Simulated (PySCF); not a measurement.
**NQR parameters of `C[NH2]->[In]([F])([F])[F]`, CH₅F₃InN**

Bonds: In1-N2 2.278 Å, In1-F9 1.962 Å, In1-F10 1.963 Å, In1-F11 1.954 Å, N2-C3 1.472 Å. N2 carries H4, H5; C3 carries H6, H7, H8.

Level of theory for the field gradients with picture change: PBE0/pcSseg-1 (x2c-TZVPall-2c with s functions decontracted on In), two-component X2C with spin–orbit coupling (screened-nuclear two-electron part), no solvent, Gaussian nuclear model, PBE0-D3(BJ)/def2-SVP geometry (PySCF integrals, density fitting).

Quadrupole moments (barn): 115In 0.77, 14N 0.02044.

Question: Give Vzz, the asymmetry η and eQq/h.

Answer: 
```
nucleus  atoms  Vzz (au)     η  eQq/h (MHz)
  115In    In1     2.007  0.11        363.1
    14N     N2    -0.684  0.17        -3.28
```

Question: What do the heavy atoms' gradients become without picture change?

Answer: 
| atoms | with picture change | without |
| --- | --- | --- |
| In1 | 2.007 | 2.228 |

Vzz in au. Without picture change the untransformed operator acts on decoupled orbitals, whose amplitude near the nucleus is too large.

The PySCF run behind this (11 atoms in its input) took 2.8 min (wall time) on one thread of Arm Neoverse V2, with a peak memory of 1.4 GiB. The host was shared with other jobs, which can slow a run.
